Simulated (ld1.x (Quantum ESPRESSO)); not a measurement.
Ranking TM potentials for astatine

All share these settings but for the change named:

```
Element                 : astatine
Generator               : ld1.x (Quantum ESPRESSO) 7.5
Type                    : norm-conserving Troullier–Martins (Kleinman–Bylander form)
Functional              : PBEsol
Relativity              : scalar-relativistic
Frozen core             : [Xe] 4f14
Valence charge          : 17
Reference configuration : 5d10 6s2 6p5
Partial waves           : 6p (bound): rc 2.00 bohr; 5d (bound): rc 1.30 bohr; 6s (bound): rc 1.40 bohr
Local potential         : the s channel
Core correction         : none
```

Cutoff: the first of the cutoffs (Ry, on a coarse ladder) from which the occupation-weighted sum of valence levels, in a spherical-Bessel basis at the reference potential, stays within 10 and 1 mRy of its value at 400 Ry; the density cutoff is not measured.

The base gives 100 Ry.

Of 7 variants that were run, those that failed, showed a ghost or another fault, or gave nearly equal values are left out.

A variant can come out equal or close to the base.

**Question.** Rank these variants from softest to hardest (loose cutoff).
A. wave 5d (bound): rc 1.30 bohr becomes 5d (bound): rc 1.00 bohr
B. wave 5d (bound): rc 1.30 bohr becomes 5d (bound): rc 1.46 bohr
C. wave 5d (bound): rc 1.30 bohr becomes 5d (bound): rc 0.84 bohr

**Answer.** B (90 Ry), A (110 Ry), C (300 Ry).

Run times: 4 timed runs behind this took 4.5 to 4.7 s of wall time each, on one thread (processor not recorded).
